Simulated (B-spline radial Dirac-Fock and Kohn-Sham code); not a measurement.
## No: scattering cross sections and density moments

System: atomic nobelium, [Rn] 5f13 7s2 7p1 (not the ground configuration).

Method: Dirac-Fock orbitals of the configuration average with a finite nucleus. Computed with a radial B-spline solver.

```
Sum of ⟨r⟩                          : 61.04 bohr
Sum of ⟨r²⟩                         : 108.2 bohr²
Sum of ⟨1/r⟩                        : 957.30 per bohr
Langevin diamagnetic susceptibility : -85.7 × 10⁻⁶ cm³/mol
Lamb shielding (α²/3)Σ⟨1/r⟩         : 16990 ppm
```

Coherent scattering is the Thomson cross section weighted by f₀², without anomalous dispersion; incoherent scattering is Klein-Nishina weighted by S. The Lamb formula is the non-relativistic shielding expression. Electron correlation is left out.

| hν (keV) | coherent (b) | incoherent (b) | incoherent per electron (b) |
| --- | --- | --- | --- |
| 1 | 6634 | 1.674 | 0.0164 |
| 8.0478 | 3263 | 15.35 | 0.150 |
| 10 | 2738 | 18.07 | 0.177 |
| 20 | 1368 | 27.99 | 0.274 |
| 50 | 396.6 | 38.68 | 0.379 |
| 100 | 131.8 | 41.08 | 0.403 |
| 500 | 7.615 | 28.53 | 0.280 |
| 1000 | 2.044 | 21.24 | 0.208 |

Incoherent scattering overtakes coherent scattering between 100 and 500 keV.
